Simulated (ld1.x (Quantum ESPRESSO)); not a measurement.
**PBE TM dataset for Am, fully relativistic all-electron reference.**

Input for ld1.x (Quantum ESPRESSO) 7.5:

```
&input
   title='Am', zed=95., rel=2, dft='PBE', iswitch=3,
   config='[Rn] 5f6 6d1 7s2 7p0', rel_dist='average',
   nld=5, rlderiv=4.05, eminld=-2.0, emaxld=5.0, deld=0.02
 /
 &inputp
   pseudotype=2, tm=.true., lloc=0,
   nlcc=.true., new_core_ps=.true., rcore=1.30,
   file_pseudopw='Am.UPF', file_wfcaegen='ae.wfc', file_wfcncgen='nc.wfc', file_beta='beta', file_chi='chi'
 /
3
7P  2  1   0.00   0.00  3.70  3.70  0.0
6D  3  2   1.00   0.00  3.75  3.75  0.0
7S  1  0   2.00   0.00  2.75  2.75  0.0
 &test
   configts(1)='6d1 7s2 7p0'
 /
```

Command:

```bash
ld1.x < Am.in > Am.out
```

Resulting log (shortened: banner, matrices, multipoles, cross overlaps and the repeated all-electron block are left out):

```
Program LD1 v.7.5
 classical turning point too close to mesh           7           0          -1
 classical turning point too close to mesh           7           1           1
 classical turning point too close to mesh           7           1          -2
 classical turning point too close to mesh           5           3           3
 classical turning point too close to mesh           5           3          -4
 classical turning point too close to mesh           6           2           2
 classical turning point too close to mesh           6           2          -3
 classical turning point too close to mesh           7           1          -2
 state nlj           5           3   3.5000000000000000       not converged
 state nlj           6           2   1.5000000000000000       not converged
 state nlj           6           2   2.5000000000000000       not converged
 state nlj           7           1  0.50000000000000000       not converged
 state nlj           7           1   1.5000000000000000       not converged
 state nlj           5           3   2.5000000000000000       not converged
 state nlj           5           3   3.5000000000000000       not converged
 state nlj           6           2   1.5000000000000000       not converged
 state nlj           6           2   2.5000000000000000       not converged
 state nlj           7           1  0.50000000000000000       not converged
 state nlj           7           1   1.5000000000000000       not converged
     --------------------------- All-electron run ----------------------------

     Am
     dirac relativistic calculation

     atomic number is 95.00
     dft =PBE   lsd =0 sic =0 latt =0  beta=0.20 tr2=1.0E-14
     Exchange-correlation= PBE
                           (   1   4   3   4   0   0   0)
     mesh =1293 r(mesh) =  99.09937 a.u. xmin = -7.00 dx = 0.01250
     1 Ry =  13.60569312 eV, c = 137.03599908

     n l j   nl                  e(Ry)          e(Ha)          e(eV)
     Spin orbit split results
     1 0 0.5 1S 1( 2.00)     -9212.3896     -4606.1948   -125340.9455
     2 0 0.5 2S 1( 2.00)     -1741.7922      -870.8961    -23698.2901
     2 1 0.5 2P 1( 2.00)     -1680.5996      -840.2998    -22865.7231
     2 1 1.5 2P 1( 4.00)     -1349.9300      -674.9650    -18366.7338
     3 0 0.5 3S 1( 2.00)      -444.3633      -222.1817     -6045.8713
     3 1 0.5 3P 1( 2.00)      -416.6768      -208.3384     -5669.1768
     3 1 1.5 3P 1( 4.00)      -339.8314      -169.9157     -4623.6420
     4 0 0.5 4S 1( 2.00)      -115.5205       -57.7602     -1571.7365
     4 1 0.5 4P 1( 2.00)      -102.9521       -51.4760     -1400.7342
     4 1 1.5 4P 1( 4.00)       -82.5919       -41.2959     -1123.7194
     3 2 1.5 3D 1( 4.00)      -296.8140      -148.4070     -4038.3598
     3 2 2.5 3D 1( 6.00)      -281.5271      -140.7635     -3830.3708
     5 0 0.5 5S 1( 2.00)       -26.1759       -13.0880      -356.1417
     5 1 0.5 5P 1( 2.00)       -21.1849       -10.5925      -288.2359
     5 1 1.5 5P 1( 4.00)       -16.1749        -8.0874      -220.0705
     4 2 1.5 4D 1( 4.00)       -62.8350       -31.4175      -854.9137
     4 2 2.5 4D 1( 6.00)       -59.1348       -29.5674      -804.5705
     6 0 0.5 6S 1( 2.00)        -3.9483        -1.9742       -53.7200
     5 2 1.5 5D 1( 4.00)        -8.9038        -4.4519      -121.1427
     5 2 2.5 5D 1( 6.00)        -8.1561        -4.0781      -110.9697
     4 3 2.5 4F 1( 6.00)       -33.1335       -16.5667      -450.8039
     4 3 3.5 4F 1( 8.00)       -32.1426       -16.0713      -437.3221
     6 1 0.5 6P 1( 2.00)        -2.4817        -1.2408       -33.7648
     6 1 1.5 6P 1( 4.00)        -1.6670        -0.8335       -22.6812
     5 3 2.5 5F 1( 2.57)        -0.4807        -0.2404        -6.5408
     5 3 3.5 5F 1( 3.43)        -0.3892        -0.1946        -5.2957
     6 2 1.5 6D 1( 0.40)        -0.1805        -0.0903        -2.4559
     6 2 2.5 6D 1( 0.60)        -0.1397        -0.0699        -1.9012
     7 0 0.5 7S 1( 2.00)        -0.3277        -0.1638        -4.4586
     7 1 0.5 7P 1( 0.00)        -0.1185        -0.0593        -1.6128
     7 1 1.5 7P 1( 0.00)        -0.0725        -0.0362        -0.9860
     Averaged results
     1 0     1S 1( 2.00)     -9212.3896     -4606.1948   -125340.9455
     2 0     2S 1( 2.00)     -1741.7922      -870.8961    -23698.2901
     2 1     2P 1( 6.00)     -1460.1532      -730.0766    -19866.3969
     3 0     3S 1( 2.00)      -444.3633      -222.1817     -6045.8713
     3 1     3P 1( 6.00)      -365.4465      -182.7233     -4972.1536
     4 0     4S 1( 2.00)      -115.5205       -57.7602     -1571.7365
     4 1     4P 1( 6.00)       -89.3786       -44.6893     -1216.0577
     3 2     3D 1(10.00)      -287.6418      -143.8209     -3913.5664
     5 0     5S 1( 2.00)       -26.1759       -13.0880      -356.1417
     5 1     5P 1( 6.00)       -17.8449        -8.9225      -242.7923
     4 2     4D 1(10.00)       -60.6149       -30.3075      -824.7078
     6 0     6S 1( 2.00)        -3.9483        -1.9742       -53.7200
     5 2     5D 1(10.00)        -8.4552        -4.2276      -115.0389
     4 3     4F 1(14.00)       -32.5672       -16.2836      -443.1000
     6 1     6P 1( 6.00)        -1.9386        -0.9693       -26.3757
     5 3     5F 1( 6.00)        -0.4284        -0.2142        -5.8293
     6 2     6D 1( 1.00)        -0.1560        -0.0780        -2.1231
     7 0     7S 1( 2.00)        -0.3277        -0.1638        -4.4586
     7 1     7P 1( 0.00)        -0.0878        -0.0439        -1.1949

     final scf error:  3.3E-15 reached in  34 iterations

     Etot =  -61041.678305 Ry,  -30520.839153 Ha, -830514.342731 eV

     Ekin =   76360.851626 Ry,   38180.425813 Ha, 1038942.313838 eV
     Encl = -159018.341208 Ry,  -79509.170604 Ha,-2163554.751407 eV
     Eh   =   22632.449344 Ry,   11316.224672 Ha,  307930.160402 eV
     Exc  =   -1016.638068 Ry,    -508.319034 Ha,  -13832.065564 eV

     normalization and overlap integrals

     s(1S/1S) =  1.000000  <r> =   0.0130  <r2> =    0.0002  r(max) =   0.0076
     s(2S/2S) =  1.000000  <r> =   0.0537  <r2> =    0.0035  r(max) =   0.0460
     s(2P/2P) =  1.000000  <r> =   0.0433  <r2> =    0.0024  r(max) =   0.0332
     s(2P/2P) =  1.000000  <r> =   0.0540  <r2> =    0.0036  r(max) =   0.0422
     s(3S/3S) =  1.000000  <r> =   0.1401  <r2> =    0.0226  r(max) =   0.1298
     s(3P/3P) =  1.000000  <r> =   0.1314  <r2> =    0.0203  r(max) =   0.1205
     s(3P/3P) =  1.000000  <r> =   0.1505  <r2> =    0.0264  r(max) =   0.1382
     s(4S/4S) =  1.000000  <r> =   0.3036  <r2> =    0.1042  r(max) =   0.2890
     s(4P/4P) =  1.000000  <r> =   0.3015  <r2> =    0.1036  r(max) =   0.2854
     s(4P/4P) =  1.000000  <r> =   0.3388  <r2> =    0.1304  r(max) =   0.3194
     s(3D/3D) =  1.000000  <r> =   0.1295  <r2> =    0.0197  r(max) =   0.1076
     s(3D/3D) =  1.000000  <r> =   0.1351  <r2> =    0.0213  r(max) =   0.1118
     s(5S/5S) =  1.000000  <r> =   0.6263  <r2> =    0.4386  r(max) =   0.5967
     s(5P/5P) =  1.000000  <r> =   0.6492  <r2> =    0.4733  r(max) =   0.6118
     s(5P/5P) =  1.000000  <r> =   0.7285  <r2> =    0.5957  r(max) =   0.6846
     s(4D/4D) =  1.000000  <r> =   0.3342  <r2> =    0.1287  r(max) =   0.3076
     s(4D/4D) =  1.000000  <r> =   0.3451  <r2> =    0.1370  r(max) =   0.3194
     s(6S/6S) =  1.000000  <r> =   1.3757  <r2> =    2.1150  r(max) =   1.2632
     s(5D/5D) =  1.000000  <r> =   0.8074  <r2> =    0.7402  r(max) =   0.7380
     s(5D/5D) =  1.000000  <r> =   0.8350  <r2> =    0.7918  r(max) =   0.7566
     s(4F/4F) =  1.000000  <r> =   0.3313  <r2> =    0.1282  r(max) =   0.2681
     s(4F/4F) =  1.000000  <r> =   0.3367  <r2> =    0.1322  r(max) =   0.2749
     s(6P/6P) =  1.000000  <r> =   1.5355  <r2> =    2.6531  r(max) =   1.3787
     s(6P/6P) =  1.000000  <r> =   1.7877  <r2> =    3.6068  r(max) =   1.5622
     s(5F/5F) =  1.000000  <r> =   1.2648  <r2> =    1.9829  r(max) =   0.9358
     s(5F/5F) =  1.000000  <r> =   1.3084  <r2> =    2.1402  r(max) =   0.9595
     s(6D/6D) =  1.000000  <r> =   3.0620  <r2> =   11.3863  r(max) =   2.2169
     s(6D/6D) =  1.000000  <r> =   3.3322  <r2> =   13.5909  r(max) =   2.3599
     s(7S/7S) =  1.000000  <r> =   3.8839  <r2> =   17.1022  r(max) =   3.3073
     s(7P/7P) =  1.000000  <r> =   5.2393  <r2> =   31.6845  r(max) =   4.2466
     s(7P/7P) =  1.000000  <r> =   6.3083  <r2> =   46.0167  r(max) =   5.0588

     ------------------------ End of All-electron run ------------------------

     --------------------- Generating NC pseudopotential ---------------------

      Generating local pot.: lloc=0, matching radius rcloc =   2.7500

      Computing core charge for nlcc:

       r > 1.31 : true rho core
      Core charge pseudized with two Bessel functions
      Integrated core pseudo-charge :  27.64

     Fully relativistic calculation: |psi|^2

     Wfc 7P LC norm =  0.99998034 SC norm =  0.00001957 missing  0.00000009

     Wfc 7P LC norm =  0.99998658 SC norm =  0.00001167 missing  0.00000175

     Wfc 6D LC norm =  0.99993213 SC norm =  0.00006785 missing  0.00000001

     Wfc 6D LC norm =  0.99994283 SC norm =  0.00005550 missing  0.00000167

      Wfc   7P  rcut= 3.655  Using Troullier-Martins method

      Wfc   7P  rcut= 3.655  Using Troullier-Martins method

      Wfc   6D  rcut= 3.748  Using Troullier-Martins method

      Wfc   6D  rcut= 3.748  Using Troullier-Martins method

     ------------------- End of pseudopotential generation -------------------

 classical turning point too close to mesh           7           0          -1
 classical turning point too close to mesh           7           1           1
 classical turning point too close to mesh           7           1          -2
 classical turning point too close to mesh           5           3           3
 classical turning point too close to mesh           5           3          -4
 classical turning point too close to mesh           6           2           2
 classical turning point too close to mesh           6           2          -3
 classical turning point too close to mesh           7           1          -2
 state nlj           5           3   3.5000000000000000       not converged
 state nlj           6           2   1.5000000000000000       not converged
 state nlj           6           2   2.5000000000000000       not converged
 state nlj           7           1  0.50000000000000000       not converged
 state nlj           7           1   1.5000000000000000       not converged
 state nlj           5           3   2.5000000000000000       not converged
 state nlj           5           3   3.5000000000000000       not converged
 state nlj           6           2   1.5000000000000000       not converged
 state nlj           6           2   2.5000000000000000       not converged
 state nlj           7           1  0.50000000000000000       not converged
 state nlj           7           1   1.5000000000000000       not converged
     Computing logarithmic derivative in   4.06491
     Computing logarithmic derivative in   4.06491
     Computing the partial wave expansion
       no projector for channel:   0
     R is outside the sphere for l=    1 j= 0.50
     R is outside the sphere for l=    1 j= 1.50
     R is outside the sphere for l=    2 j= 1.50
     R is outside the sphere for l=    2 j= 2.50

     ---------------------- Testing the pseudopotential ----------------------

     Am
     dirac relativistic calculation

     atomic number is 95.00   valence charge is  3.00
     dft =PBE   lsd =0 sic =0 latt =0  beta=0.20 tr2=1.0E-14
     mesh =1293 r(mesh) =  99.09937 xmin = -7.00 dx = 0.01250

     n l  j  nl             e AE (Ry)       e PS (Ry)    De AE-PS (Ry)
     3 2 1.5 6D   1( 0.40)       -0.18050       -0.18050       -0.00000
     3 2 2.5 6D   1( 0.60)       -0.13974       -0.13974        0.00000
     1 0 0.5 7S   1( 2.00)       -0.32770       -0.32770       -0.00000
     2 1 0.5 7P   1( 0.00)       -0.11854       -0.11854       -0.00000
     2 1 1.5 7P   1( 0.00)       -0.07247       -0.07247       -0.00000

     eps = 7.0E-15  iter = 10

     Etot =  -61041.678305 Ry,  -30520.839153 Ha, -830514.342731 eV
     Etotps =   -53.742106 Ry,     -26.871053 Ha,    -731.198595 eV

     Ekin =       1.660649 Ry,       0.830324 Ha,      22.594279 eV
     Encl =      -4.141833 Ry,      -2.070916 Ha,     -56.352503 eV
     Ehrt =       2.211720 Ry,       1.105860 Ha,      30.091981 eV
     Ecxc =     -52.379370 Ry,     -26.189685 Ha,    -712.657633 eV
     (Ecc =     -50.878530 Ry,     -25.439265 Ha,    -692.237671 eV)
     Epseu=      -1.093272 Ry,      -0.546636 Ha,     -14.874720 eV

     ---------------------- End of pseudopotential test ----------------------
```

Generation and configuration tests took about 2.7 s on one core of a shared server CPU.
